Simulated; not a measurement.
```yaml
crystal:
  periodic: [false, false, false]
  atoms:
    - {symbol: C, position_ang: [-0.335572, 1.519253, 1.767587]}
    - {symbol: N, position_ang: [-1.001636, 0.650298, 1.151303]}
    - {symbol: Si, position_ang: [-0.564198, -0.063892, -0.391612]}
    - {symbol: C, position_ang: [-0.591864, -1.922939, -0.165760]}
    - {symbol: Ga, position_ang: [1.533256, 0.691519, -1.361676]}
    - {symbol: H, position_ang: [0.614023, 1.947100, 1.406488]}
    - {symbol: H, position_ang: [-0.688289, 1.904624, 2.731994]}
    - {symbol: H, position_ang: [-1.662982, 0.319636, -1.328073]}
    - {symbol: H, position_ang: [-1.559270, -2.233279, 0.235867]}
    - {symbol: H, position_ang: [-0.432764, -2.429538, -1.120710]}
    - {symbol: H, position_ang: [0.185583, -2.249856, 0.528304]}
    - {symbol: H, position_ang: [2.043531, 0.059171, -2.714537]}
    - {symbol: H, position_ang: [2.460180, 1.807892, -0.739175]}
basis:
  gaussian: {orbitals: 6-31G, nuclear_model: gaussian}
total_charge: -3
magnetization: {spin_polarized: true, initial_magnetization: 1}
hamiltonian: {xc: {name: wB97}}
output: {forces: true}
```

```sh
$ dft run in.yaml --threads 4 --pin off --events-out ev --progress --plain --max-ram 10444MiB
```

Output, abridged:

```
Functional definition: wB97
1032 factors; integrals over basis functions are off by at most 5.4e-4 eV
422 factors; integrals over basis functions are off by at most 1.4e-5 eV
mean field evaluation 1: about -63908.1634 eV, gradient 4.3e1 eV
mean field evaluation 2: about -63885.3698 eV, gradient 7.6e1 eV
mean field evaluation 4: about -63925.8093 eV, gradient 6.0e0 eV
mean field evaluation 8: about -63926.0032 eV, gradient 2.4e-1 eV
mean field evaluation 16: about -63926.0053 eV, gradient 4.6e-3 eV
mean field -63926.00525765 eV, -2349.2373626161 hartree, gradient 1.4e-5 eV, S^2 0.753309; 2 other end points of the search recorded, 0 dependent functions left out
reference -63926.00524493 eV, -2349.2373621485 hartree; 38, 37 occupied and 47, 48 virtual orbitals, 1032 factors
Total energy: -63926.00524493 eV, -2349.2373621485 hartree
Atom 0 at    -0.335572     1.519253     1.767587 Å, force     3.967939     5.187439     3.708586 eV/Å
Atom 1 at    -1.001636     0.650298     1.151303 Å, force    -4.482789    -5.515047    -3.507343 eV/Å
Atom 2 at    -0.564198    -0.063892    -0.391612 Å, force     1.982748     1.990691     0.478151 eV/Å
Atom 3 at    -0.591864    -1.922939    -0.165760 Å, force    -0.650744    -1.337872    -0.111453 eV/Å
Atom 4 at     1.533256     0.691519    -1.361676 Å, force     0.058568    -0.055543    -0.011817 eV/Å
Atom 5 at     0.614023     1.947100     1.406488 Å, force     0.097959     0.130707     0.121520 eV/Å
Atom 6 at    -0.688289     1.904624     2.731994 Å, force    -0.079386     0.393598     0.650552 eV/Å
Atom 7 at    -1.662982     0.319636    -1.328073 Å, force    -1.244079    -0.572152    -0.733552 eV/Å
Atom 8 at    -1.559270    -2.233279     0.235867 Å, force    -0.519453    -0.282119     0.212003 eV/Å
Atom 9 at    -0.432764    -2.429538    -1.120710 Å, force     0.120457    -0.220263    -0.319031 eV/Å
Atom 10 at     0.185583    -2.249856     0.528304 Å, force     0.228052     0.280876     0.023348 eV/Å
Atom 11 at     2.043531     0.059171    -2.714537 Å, force     0.229518    -0.240887    -0.609448 eV/Å
Atom 12 at     2.460180     1.807892    -0.739175 Å, force     0.291211     0.240572     0.098484 eV/Å
Dipole moment:    -0.917332    -1.069346     0.218457 e Å
```

(1) What is wrong with this run?

## Answers

(1) The charge is far from anything that the molecule holds. The calculation finished and met its thresholds. The result belongs to that input, not to the molecule as meant.
